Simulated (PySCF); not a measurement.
# TDDFT excited states: C6H5Cl3HfO2

Hf(C5H4COOH)Cl3, C6H5Cl3HfO2 (singlet state).
Z-matrix (Å and degrees, PBE0-D3(BJ)/def2-SVP geometry), rows numbered from 1:
```
Hf
C   1  2.4825
C   2  1.4790  1  117.97
O   3  1.2011  2  124.14  1   -98.81
O   3  1.3378  2  111.88  1    80.78
C   2  1.4226  1   74.48  3  -120.54
C   6  1.4078  1   73.96  2   115.04
C   7  1.4233  1   73.15  6   115.46
C   8  1.4110  1   73.35  7   115.25
H   5  0.9695  3  106.98  2  -178.74
H   6  1.0894  1  118.12  2  -120.43
H   7  1.0890  1  118.24  6  -122.56
H   8  1.0904  1  118.00  7  -122.36
H   9  1.0881  1  117.87  2   121.60
Cl  1  2.3518  2  104.82  6   167.65
Cl  1  2.3520  2  138.51  6    29.46
Cl  1  2.3494  2   90.42  6   -86.76
```

Method used: PySCF, TDDFT B3LYP/def2-SVPD, vertical, gas phase, core orbitals frozen in the response, def2 core potentials past Kr. Spin–orbit coupling is left out.

```
state  λ (nm)  E (eV)       f  |μ| (D)  main configurations (H = HOMO, L = LUMO)
   S1   270.4    4.59  0.0061     0.59                                 H→L (83%)
   S2   265.5    4.67   0.042     1.54        H-1→L (68%), H→L+1 (20%), H→L (9%)
   S3   256.7    4.83  0.0024     0.36                               H-2→L (84%)
   S4   252.4    4.91   0.032     1.31   H→L+1 (38%), H-1→L+1 (31%), H-1→L (14%)
   S5   250.3    4.95   0.019     1.01                H-1→L+1 (55%), H→L+1 (31%)
   S6   238.9    5.19   0.022     1.07                               H→L+2 (89%)
   S7   236.8    5.24   0.031     1.26                             H-1→L+2 (89%)
   S8   224.7    5.52   0.043     1.43                               H-3→L (84%)
   S9   220.4    5.62  0.0010     0.21                             H-2→L+1 (95%)
  S10   216.7    5.72   0.018     0.91                H-4→L (58%), H-3→L+1 (30%)
```

Triplets (Tamm–Dancoff): T1 4.11 eV, H→L (78%), H-1→L (17%); T2 4.15 eV, H-1→L (79%), H→L (16%); T3 4.49 eV, H→L+1 (88%); T4 4.53 eV, H-2→L (80%), H-2→L+3 (11%).

The lowest singlet comes at 270 nm (442 kJ/mol) in the ultraviolet; it is weak; its leading configuration is HOMO→LUMO (83%). The largest oscillator strength of a single state is 0.043. For S1 the Löwdin share of hafnium is at most 11% in HOMO and 34% in LUMO. The listed states span 1.14 eV, and the widest gap between neighbours is 0.28 eV (S7 to S8). Orbital energies (eV): HOMO-3 -8.87, HOMO-2 -8.54, HOMO-1 -8.07, HOMO -8.04, LUMO -2.55, LUMO+1 -2.20, LUMO+2 -1.81. Only the lowest 10 singlets were computed, as vertical energies without vibronic structure.

Timing: the TDDFT B3LYP/def2-SVPD run behind this (17 atoms in its input) took 6.1 min of wall time on one thread of Intel Xeon at 2.5 GHz, with a peak memory of 1.6 GiB. The host was shared with other jobs, which can slow a run.
